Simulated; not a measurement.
Isolated molecules relaxed with PBE0-D4/def2-TZVP; ΔE leaves out vibrations. CCSD(T)/CBS is the MP2 limit (def2-TZVPP, def2-QZVPP) plus CCSD(T) − MP2 in def2-TZVPP, frozen cores. This one scheme is used for every species. DFT in def2-TZVPP. One conformer a species, not always the lowest.

Consider the substitution at a C–B bond: `OBC#CO` + NH₃ → `NC#CO` + `BO`.

CCSD(T)/CBS gives +1.44 eV.

Another level gave +1.39 eV. Which?
A. PBE0/def2-TZVPP
B. LC-ωPBE/def2-TZVPP
C. B2PLYP/def2-TZVPP
D. B97M-V/def2-TZVPP

C. B2PLYP 1.39, PBE0 1.32, LC-ωPBE 1.24, B97M-V 1.52 eV.

Largest T1 diagnostic among the species: 0.015.

At CCSD(T), def2-SVP lies −0.19 eV from the extrapolated value and def2-TZVPP −0.02 eV. Leaving LDA and LC-ωPBE aside and taking each functional with its dispersion term where it has one, the values, not all of them listed here, spread over 0.22 eV, from ωB97X-V to B97M-V. LDA lies −0.07 eV from PBE without D4. In def2-TZVPP, CCSD(T) changes the Hartree–Fock value by +0.11 eV (the triples alone add +0.03 eV) and MP2 changes it by +0.14 eV.

CCSD(T)/CBS has its own doubt, a few kJ/mol and more with outer-core shells, so smaller differences from it don't rank the levels.

Wall-clock times of runs on species here (4 to 8 atoms): CCSD(T)/def2-SVP single point (4 runs), 0.3 to 3.9 s each; PBE0-D4/def2-TZVP vibrational analysis (4 runs), 7.5 s to 1.8 min each. They ran on 2 threads of various AMD EPYC, Arm Neoverse and Intel Xeon processors (where recorded). Some hosts were shared, and the program was a development build.
